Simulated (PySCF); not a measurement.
Compound: SiH2Me(nBu), C₅H₁₄Si.
InChI=1S/C5H14Si/c1-3-4-5-6-2/h3-6H2,1-2H3

The closed-shell ground state was solved at several levels (PySCF, density fitting, gas phase, non-relativistic). One conformer (not necessarily the lowest) at the PBE0-D3(BJ)/def2-SVP geometry, without solvent, vibrations or thermal averaging.

```tsv
level	basis functions	total energy (Eh)	HOMO (eV)	LUMO (eV)	gap (eV)	dipole (D)
wB97X-D/pcSseg-1	179	-488.3668	-10.07	3.03	13.10	0.75
PBE0/pcSseg-1	179	-488.0568	-8.21	1.26	9.47	0.77
```

**Question.** What might wB97X-D/def2-SVPD (236 basis functions) give for the same quantities?

**Answer.** Total energy -488.1811 Eh, HOMO -10.02 eV, LUMO 2.20 eV, gap 12.22 eV, dipole 0.77 D.

**Question.** Over all these levels, which gives the widest orbital gap and which the narrowest?

**Answer.** wB97X-D/pcSseg-1 (range-separated hybrid) has the widest, 13.10 eV, and PBE0/pcSseg-1 (global hybrid, 25 % exact exchange) the narrowest, 9.47 eV. The two share the basis. From the narrowest to the widest the HOMO moves by -1.86 eV and the LUMO by +1.77 eV.

**Question.** How far do the dipole and the HOMO energy spread over the levels?

**Answer.** The dipole runs from 0.75 to 0.77 D (mean 0.76 D) and the HOMO from -10.07 to -8.21 eV.

The pairwise dispersion term of wB97X-D wasn't added to the energies; at a given geometry it leaves orbitals and properties as they are.

Wall time of the runs with 20 atoms in the input: wB97X-D/pcSseg-1 NMR shielding, 59 s; PBE0/pcSseg-1 NMR shielding, 71 s; TDDFT wB97X-D/def2-SVPD, 9.4 min. They ran on one thread of AMD EPYC. This isn't a like-for-like benchmark. The hosts were shared with other jobs, which can slow a run.
